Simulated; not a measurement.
## Molecular dynamics of Ti12H2S

input.yaml

```yaml
accuracy: low
crystal:
  lattice:
    - [5.9, 0.0, 0.0]
    - [2.95, 5.10955, 0.0]
    - [0.0, 0.0, 17.6846]
  atoms:
    - { symbol: Ti, position: [0.0, 0.0, 0.0565464] }
    - { symbol: Ti, position: [0.5, 0.0, 0.0565464] }
    - { symbol: Ti, position: [0.0, 0.5, 0.0565464] }
    - { symbol: Ti, position: [0.5, 0.5, 0.0565464] }
    - { symbol: Ti, position: [-0.1666667, 0.3333333, 0.1889949] }
    - { symbol: Ti, position: [0.3333333, 0.3333333, 0.1889949] }
    - { symbol: Ti, position: [-0.1666667, 0.8333333, 0.1889949] }
    - { symbol: Ti, position: [0.3333333, 0.8333333, 0.1889949] }
    - { symbol: Ti, position: [0.0, 0.0, 0.3214435] }
    - { symbol: Ti, position: [0.5, 0.0, 0.3214435] }
    - { symbol: Ti, position: [0.0, 0.5, 0.3214435] }
    - { symbol: Ti, position: [0.5, 0.5, 0.3214435] }
    - { symbol: S, position: [0.7501951, 0.2524968, 0.5854387] }
    - { symbol: H, position: [0.5940828, 0.1516103, 0.596748] }
    - { symbol: H, position: [0.9679133, 0.0221969, 0.596748] }
basis:
  ecutwfc: 420.0
kpoints:
  mp_grid: { grid: [2, 2, 1] }
hamiltonian:
  xc: pbe
scf:
  occupations: { method: fermi_dirac, width: 0.1 }
  lower_state_search: "off"
md:
  timestep: 0.5
  n_steps: 500
  ensemble: nve
  initial_velocities: zero
  seed: 218218
  initial_site_velocities:
    - { site: 12, velocity: [0.009674, 0.0, -0.011529] }
    - { site: 13, velocity: [0.009674, 0.0, -0.011529] }
    - { site: 14, velocity: [0.009674, 0.0, -0.011529] }
  constraints: [{ sites: [0, 1, 2, 3] }]
```

Command:

```bash
$ dft run input.yaml --threads 2 --pin off --max-ram 5120MiB --backend cpu --events-out ev --progress --plain --runs-dir out
```

It starts from an unrelaxed structure (largest force component 0.53 eV/Å).

Output, in part (step lines):

```
md step     0: t =     0.00 fs  T =   281.3 K  F+E_penalty+E_count = -30922.70272338 eV  E_kin = 0.399976 eV  conserved = -30922.30274786 eV  (10 SCF iters)
md step     1: t =     0.50 fs  T =   281.7 K  F+E_penalty+E_count = -30922.70330897 eV  E_kin = 0.400557 eV  conserved = -30922.30275237 eV  (6 SCF iters)
md step     2: t =     1.00 fs  T =   282.5 K  F+E_penalty+E_count = -30922.70447067 eV  E_kin = 0.401706 eV  conserved = -30922.30276497 eV  (6 SCF iters)
md step     3: t =     1.50 fs  T =   283.6 K  F+E_penalty+E_count = -30922.70600930 eV  E_kin = 0.403227 eV  conserved = -30922.30278218 eV  (6 SCF iters)
md step     4: t =     2.00 fs  T =   284.7 K  F+E_penalty+E_count = -30922.70765230 eV  E_kin = 0.404853 eV  conserved = -30922.30279948 eV  (6 SCF iters)
md step     5: t =     2.50 fs  T =   285.8 K  F+E_penalty+E_count = -30922.70912445 eV  E_kin = 0.406312 eV  conserved = -30922.30281257 eV  (2 SCF iters)
md step     6: t =     3.00 fs  T =   286.5 K  F+E_penalty+E_count = -30922.71021598 eV  E_kin = 0.407398 eV  conserved = -30922.30281844 eV  (3 SCF iters)
md step     7: t =     3.50 fs  T =   287.0 K  F+E_penalty+E_count = -30922.71083019 eV  E_kin = 0.408014 eV  conserved = -30922.30281609 eV  (3 SCF iters)
[... lines left out ...]
md step   499: t =   249.50 fs  T =  2049.4 K  F+E_penalty+E_count = -30925.22136465 eV  E_kin = 2.914015 eV  conserved = -30922.30734966 eV  (5 SCF iters)
md step   500: t =   250.00 fs  T =  2164.3 K  F+E_penalty+E_count = -30925.38484872 eV  E_kin = 3.077270 eV  conserved = -30922.30757896 eV  (8 SCF iters)
```

The steps, from the saved trajectory:

```json
{"time (fs)": "0", "T (K)": "281", "potential energy less start (eV)": "0.000", "conserved less start (meV/atom)": "0.00"}
{"time (fs)": "8", "T (K)": "292", "potential energy less start (eV)": "-0.015", "conserved less start (meV/atom)": "0.00"}
{"time (fs)": "16", "T (K)": "309", "potential energy less start (eV)": "-0.040", "conserved less start (meV/atom)": "0.00"}
{"time (fs)": "24", "T (K)": "332", "potential energy less start (eV)": "-0.072", "conserved less start (meV/atom)": "0.00"}
{"time (fs)": "32", "T (K)": "359", "potential energy less start (eV)": "-0.110", "conserved less start (meV/atom)": "0.00"}
{"time (fs)": "40", "T (K)": "391", "potential energy less start (eV)": "-0.156", "conserved less start (meV/atom)": "0.00"}
{"time (fs)": "48", "T (K)": "420", "potential energy less start (eV)": "-0.197", "conserved less start (meV/atom)": "-0.01"}
{"time (fs)": "56", "T (K)": "442", "potential energy less start (eV)": "-0.228", "conserved less start (meV/atom)": "0.00"}
{"time (fs)": "64", "T (K)": "462", "potential energy less start (eV)": "-0.256", "conserved less start (meV/atom)": "0.00"}
{"time (fs)": "72", "T (K)": "480", "potential energy less start (eV)": "-0.282", "conserved less start (meV/atom)": "0.00"}
{"time (fs)": "80", "T (K)": "498", "potential energy less start (eV)": "-0.308", "conserved less start (meV/atom)": "0.00"}
{"time (fs)": "88", "T (K)": "512", "potential energy less start (eV)": "-0.328", "conserved less start (meV/atom)": "0.00"}
{"time (fs)": "96", "T (K)": "528", "potential energy less start (eV)": "-0.350", "conserved less start (meV/atom)": "0.00"}
{"time (fs)": "104", "T (K)": "541", "potential energy less start (eV)": "-0.370", "conserved less start (meV/atom)": "0.00"}
{"time (fs)": "112", "T (K)": "545", "potential energy less start (eV)": "-0.375", "conserved less start (meV/atom)": "-0.01"}
{"time (fs)": "120", "T (K)": "537", "potential energy less start (eV)": "-0.364", "conserved less start (meV/atom)": "0.00"}
{"time (fs)": "128", "T (K)": "523", "potential energy less start (eV)": "-0.344", "conserved less start (meV/atom)": "0.00"}
{"time (fs)": "136", "T (K)": "515", "potential energy less start (eV)": "-0.333", "conserved less start (meV/atom)": "0.00"}
{"time (fs)": "144", "T (K)": "520", "potential energy less start (eV)": "-0.340", "conserved less start (meV/atom)": "0.00"}
{"time (fs)": "152", "T (K)": "549", "potential energy less start (eV)": "-0.381", "conserved less start (meV/atom)": "0.00"}
{"time (fs)": "160", "T (K)": "606", "potential energy less start (eV)": "-0.462", "conserved less start (meV/atom)": "0.00"}
{"time (fs)": "168", "T (K)": "693", "potential energy less start (eV)": "-0.586", "conserved less start (meV/atom)": "0.00"}
{"time (fs)": "176", "T (K)": "800", "potential energy less start (eV)": "-0.737", "conserved less start (meV/atom)": "0.00"}
{"time (fs)": "184", "T (K)": "922", "potential energy less start (eV)": "-0.911", "conserved less start (meV/atom)": "0.00"}
{"time (fs)": "192", "T (K)": "1087", "potential energy less start (eV)": "-1.146", "conserved less start (meV/atom)": "0.00"}
{"time (fs)": "200", "T (K)": "1656", "potential energy less start (eV)": "-1.954", "conserved less start (meV/atom)": "0.03"}
{"time (fs)": "208", "T (K)": "3155", "potential energy less start (eV)": "-4.093", "conserved less start (meV/atom)": "-0.49"}
{"time (fs)": "216", "T (K)": "2665", "potential energy less start (eV)": "-3.400", "conserved less start (meV/atom)": "-0.75"}
{"time (fs)": "224", "T (K)": "1716", "potential energy less start (eV)": "-2.038", "conserved less start (meV/atom)": "0.09"}
{"time (fs)": "232", "T (K)": "2261", "potential energy less start (eV)": "-2.815", "conserved less start (meV/atom)": "-0.04"}
{"time (fs)": "240", "T (K)": "2100", "potential energy less start (eV)": "-2.589", "conserved less start (meV/atom)": "-0.17"}
{"time (fs)": "248", "T (K)": "1612", "potential energy less start (eV)": "-1.891", "conserved less start (meV/atom)": "0.10"}
```

All steps were run. The conserved energy stayed within 0.94 meV per atom of its start (net change -0.32 meV per atom), so the integration is sound. A run of 0.25 ps of so small a system gives no equilibrium averages. Limits of this set-up: coarse k mesh, thin slab, slab without dipole correction, no dispersion correction for a molecule that may bind weakly, a typed lattice constant that wasn't relaxed here, low accuracy level.

Mean squared displacements from the first frame to the last: Ti 0.05 Å², S 18.42 Å², H 37.35 Å².

Last frame:

```xyz
15
Lattice="5.9000 0.0000 0.0000 2.9500 5.1095 0.0000 0.0000 0.0000 17.6846" Properties=species:S:1:pos:R:3
Ti 0.000 0.000 1.000
Ti 2.950 0.000 1.000
Ti 1.475 2.555 1.000
Ti 4.425 2.555 1.000
Ti -0.019 1.695 3.251
Ti 2.933 1.683 3.175
Ti 1.533 4.265 3.151
Ti 4.384 4.276 3.075
Ti -0.157 0.127 5.634
Ti 3.031 0.006 5.429
Ti 1.530 2.929 5.265
Ti 4.365 2.361 5.527
S 7.733 0.794 6.945
H 6.063 2.038 6.630
H 9.054 -1.807 4.322
```

Time of the run: 18 min on 2 threads of AMD EPYC 9R14 (Zen 4), with other jobs on the host, peak memory 1.1 GiB.
